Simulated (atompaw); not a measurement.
# Cutoff test, phosphorus (P), PAW (atompaw)

```
Element                 : phosphorus
Generator               : atompaw 4.2.0.5
Type                    : PAW
Functional              : PBE
Relativity              : scalar-relativistic
Frozen core             : [Ne]
Valence charge          : 5
Reference configuration : 3s1.5 3p3.5
Partial waves           : 3s (bound): rc 1.40 bohr; 3s channel at -0.1 Ry: rc 2.25 bohr; 3p (bound): rc 2.25 bohr; 3p channel at 3 Ry: rc 2.25 bohr
Local potential         : ultrasoft scheme with l = 2 at 0.5 Ry, radius 2.05 bohr
Core correction         : smooth core density matched at 1.50 bohr
Augmentation charge     : sinc compensation charge, radius 2.00 bohr; PAW radius 2.25 bohr; waves and projectors: custom polynom2 7 10 vanderbiltortho
```

The pseudo-atom Hamiltonian at the reference potential is diagonalised in spherical Bessel functions j_l(qr) that vanish at 20 bohr, with q² up to the cutoff. All-electron valence levels (Ry): 3s -1.0533, 3p -0.4259.

**Question.** How do the lowest levels (Ry) of each channel move with the cutoff, and are there ghosts?

**Answer.**

```tsv
cutoff (Ry)	s #1	s #2	p #1	p #2	d #1	f #1	f #2	Σ f·Δε (mRy)
8	-1.0453	-0.0297	-0.4242	0.0268	0.0635	0.1143	0.2422	18.2
10	-1.0462	-0.0297	-0.4252	0.0268	0.0634	0.1143	0.2422	13.1
12	-1.0476	-0.0297	-0.4252	0.0268	0.0633	0.1143	0.2422	11.0
15	-1.0493	-0.0297	-0.4256	0.0267	0.0632	0.1143	0.2422	7.3
18	-1.0518	-0.0297	-0.4258	0.0267	0.0632	0.1143	0.2422	2.7
21	-1.0528	-0.0297	-0.4259	0.0267	0.0632	0.1143	0.2422	0.8
25	-1.0531	-0.0297	-0.4259	0.0267	0.0632	0.1143	0.2422	0.2
30	-1.0532	-0.0297	-0.4259	0.0267	0.0632	0.1143	0.2422	0.1
400	-1.0533	-0.0297	-0.4259	0.0267	0.0632	0.1143	0.2422	0.0
```

Result: no extra level below or beside the all-electron valence levels (s, p, d, f tested); 10 mRy is reached at 15 Ry and 1 mRy at 21 Ry.

Run time: the atompaw run behind this took 1 s (wall time) on one thread (processor not recorded).
